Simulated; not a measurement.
Reactions of dimethylacetamide (`CC(=O)N(C)C`).

Isolated molecules relaxed with PBE0-D4/def2-TZVP; ΔE leaves out vibrations. CCSD(T)/CBS is the MP2 limit (def2-TZVPP, def2-QZVPP) plus CCSD(T) − MP2 in def2-TZVPP, frozen cores. This one scheme is used for every species. DFT in def2-TZVPP. For Ga outer-core shells are correlated without core-valence functions, which leaves a few kJ/mol of doubt a bond. Scalar relativity is left out up to krypton. One conformer a species, not always the lowest.

| reaction | B2PLYP (eV) | CCSD(T)/CBS(def2) (eV) |
| --- | --- | --- |
| dimethylacetamide + `NCBO` → `COBCN` + `CN(C)C=O` | 0.76 | 0.84 |
| dimethylacetamide + ethylmethylamine → `CCN(C)C` + `CN(C)C=O` | 0.32 | 0.34 |
| dimethylacetamide + HCl → `CC(=O)Cl` + dimethylamine | 0.54 | 0.60 |
| dimethylacetamide + `F[SiH](S)S` → `CS[SiH](F)S` + `CNC(C)=O` | -0.21 | -0.20 |
| dimethylacetamide + `OB(F)F` → `CC(=O)OB(F)F` + dimethylamine | 0.58 | 0.61 |
| dimethylacetamide + ethane → `CCC(=O)N(C)C` + CH₄ | -0.02 | -0.06 |
| dimethylacetamide + `C[NH][GaH2]` → `C[N](C)[GaH2]` + `CNC(C)=O` | -0.05 | -0.03 |

Largest T1 diagnostic: 0.015, for `C[N](C)[GaH2]`.

Wall times of runs on species here: PBE0-D4/def2-TZVP vibrational analysis (15 runs), 1.5 s to 5.4 min each. They ran on 2 to 4 threads of various AMD EPYC, Arm Neoverse and Intel Xeon processors (where recorded), plus one NVIDIA H100 GPU for 2 of the runs. Some shared hosts and GPUs; development build.
